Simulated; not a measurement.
System: C3H4N2, charge 0, singlet. C3H4N2 (SMILES c1c[nH]cn1).
B3LYP-D3(BJ)/def2-TZVP minimum from the program:
```
N
H 1 1.0051
C 1 1.3628 2 126.48
N 3 1.3104 1 111.39 2 -180.00
C 4 1.3752 3 105.67 1 0.00
C 5 1.3677 4 110.44 3 0.00
H 6 1.0754 5 132.55 4 180.00
H 5 1.0771 6 128.01 7 0.00
H 3 1.0780 4 126.10 5 -180.00
```
Charge 0, spin multiplicity 1.

Atomisation energy term by term, kcal/mol (programs: the program). Open shells are spin-unrestricted; no spin-orbit coupling. Cores are frozen in correlated methods. Rows without X2C or -DK are non-relativistic. CBS(X,Y): correlation extrapolated as X^-3, Hartree-Fock from the larger set. A bracket is a step between two methods taken in the basis named. '+ core + X2C': CCSD(T) terms for core correlation (cc-pwCVTZ) and scalar relativity (cc-pVTZ-DK). Where a partner has so few electrons that a lower coupled-cluster level is exact, that level stands in.

```json
[
 {"term": "Hartree-Fock", "basis": "cc-pVQZ", "kcal/mol": "642.04"},
 {"term": "CCSD correlation", "basis": "CBS(cc-pVTZ,cc-pVQZ)", "kcal/mol": "280.58"},
 {"term": "(T)", "basis": "CBS(cc-pVTZ,cc-pVQZ)", "kcal/mol": "24.19"},
 {"term": "CCSDT(Q) - CCSD(T)", "basis": "cc-pVDZ", "kcal/mol": "0.90"},
 {"term": "core correlation", "basis": "cc-pwCVTZ", "kcal/mol": "4.83"},
 {"term": "scalar relativity", "basis": "X2C, cc-pVTZ-DK", "kcal/mol": "-0.98"},
 {"term": "sum: De", "basis": "", "kcal/mol": "951.6"}
]
```
